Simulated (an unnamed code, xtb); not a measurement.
## Isomers of C4H10BN in order of energy

10 gas-phase structures of C4H10BN, from a drawn sample of its isomers (lower ones may exist). Each was relaxed with GFN2-xTB; where two conformers were screened, the lower at r2SCAN-D4/def2-SVP is listed:

A. `CC=NB(C)C`, a singlet
B. `CB(N)C1CC1`, a singlet
C. `C=CCBNC`, a singlet
D. `CNBC1CC1`, a singlet
E. `CB(C)N1CC1`, a singlet
F. `[BH3-][N+]#CC(C)C`, a singlet
G. `CC1=C[BH2-][NH2+]C1`, a singlet
H. `C=C(C)CBN`, a singlet
I. `NB1CCCC1`, a singlet
J. `C=C(BN)CC`, a singlet

Question: Make a reasoned guess at their ranking by r2SCAN-D4/def2-SVP single-point energy.

Answer: Calculated order at r2SCAN-D4/def2-SVP: I (0.0), B (17.1), A (17.3), H (21.4), J (23.5), D (33.3), C (33.5), E (33.6), G (46.2), F (58.2) kcal/mol. Less than 1 kcal/mol parts B and A; D and C; C and E, so the order within those pairs means little.

Energies above the lowest of each column, in kcal/mol; the last columns are at PBE0-D3(BJ)/def2-SVP geometries and were run for some of them only (a dash: not run or not comparable):

```tsv
structure	GFN2-xTB	HF/STO-3G	r2SCAN-D4/def2-SVP	PBE0-D3(BJ)/def2-SVP	CCSD(T)/def2-SVP + ΔMP2/def2-TZVPP
I	0.0	0.0	0.0	0.0	0.0
B	18.3	35.7	17.1	18.5	16.9
A	14.6	38.8	17.3	20.5	19.3
H	16.4	48.9	21.4	–	–
J	20.2	48.4	23.5	–	–
D	15.4	44.9	33.3	–	–
C	21.8	53.3	33.5	–	–
E	15.7	44.3	33.6	–	–
G	29.7	56.9	46.2	–	–
F	27.8	77.6	58.2	–	–
```

Every level run on I puts it lowest or level with the lowest. Flexible structures stand in one conformer each, not always the lowest. Frequencies (GFN2-xTB) were run for A, B, I alone. ΔMP2 is the change of the MP2 energy from the smaller to the larger basis.

Over these structures GFN2-xTB departs from r2SCAN-D4/def2-SVP by 8.5 kcal/mol on average once a common shift is removed. The r2SCAN-D4/def2-SVP energy: about 1.7 s on a shared host (unnamed code).

Hardware for the timed runs behind this: 4 threads of Arm Neoverse V1. The machines were shared with other jobs. The unnamed code was a development build.
